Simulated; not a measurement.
# Worked example: the barrier

An elementary step of CH₅BFNS, closed shell (CH₅BFNS ([CH3][NH][B]([F])[SH]) → CH₅N ([CH3][NH2]) + BSF (still joined by a long B–N bond); bonds formed: N2–H5; bonds broken: S4–H5; bonds weakened to dative contacts: B1–N2). “Start” is the structure reached by relaxing down from the saddle towards the reactants; PBE0-D4/def2-TZVP structures. The saddle:

B1  (-0.624, 0.164, 1.206)
N2  (0.505, 0.029, 0.184)
C3  (0.162, -0.436, -1.159)
S4  (-0.639, 1.852, 1.671)
H5  (0.439, 1.351, 0.558)
F6  (-1.368, -0.883, 1.526)
H7  (1.325, -0.448, 0.547)
H8  (-0.206, -1.466, -1.156)
H9  (1.029, -0.369, -1.816)
H10  (-0.623, 0.208, -1.561)
(Å)

Computed with an electronic-structure code (basis: def2-TZVPP and def2-QZVPP); correlated methods freeze the cores.

Energies in eV:

| quantity | saddle | start |
| --- | --- | --- |
| Hartree–Fock, triple zeta (X = 3) | -16790.32845 | -16792.75889 |
| Hartree–Fock, quadruple zeta (X = 4) | -16790.90031 | -16793.33912 |
| MP2 correlation, X = 3 | -25.33487 | -24.64730 |
| MP2 correlation, X = 4 | -27.32241 | -26.62136 |
| CCSD(T) correlation, X = 3 | -27.29900 | -26.71505 |

**Question.** Work out the barrier at the basis limit: extrapolate Hartree–Fock as E(X) = E∞ + A exp(−7.88 √X) and the MP2 correlation as E(X) = E∞ + B X^−2.97 (the exponents that Neese and Valeev fitted for def2-TZVPP and QZVPP), then add CCSD(T) − MP2 in triple zeta.

**Answer.** Each step is linear, so take the differences first (saddle − start): Hartree–Fock 2.43044 (X = 3) and 2.43881 (X = 4); MP2 correlation -0.68757 and -0.70105; CCSD(T) correlation -0.58395.
Two points give E∞ = E(4) + w [E(4) − E(3)], with w = 1/(exp(7.88 (2 − √3)) − 1) = 0.1377 for Hartree–Fock and w = 1/((4/3)^2.97 − 1) = 0.7407 for the correlation.
Hartree–Fock: 2.43881 + 0.1377 × 0.00837 = 2.4400 eV.
MP2 correlation: -0.70105 + 0.7407 × (-0.01348) = -0.7110 eV.
CCSD(T) − MP2: -0.58395 − (-0.68757) = 0.1036 eV.
Sum: 2.4400 + (-0.7110) + 0.1036 = 1.8326 eV, or 42.26 kcal/mol. Plain CCSD(T) in triple zeta gives 1.8465 eV, so the larger basis shifts the result by -0.0139 eV.

No T1 diagnostic of these runs exceeds 0.015.

Labels in which every atom is bracketed show which atoms are joined, not bond orders.

For scale, one of the runs: CCSD(T)/def2-TZVPP, 236 basis functions, launched by `dft run in.yaml --threads 4 --pin off --events-out ev --progress --plain --max-ram 9574MiB`. The run took 2.2 min on 4 CPU threads of an Intel Xeon (shared host), with 4.5 GiB of host memory at its peak.
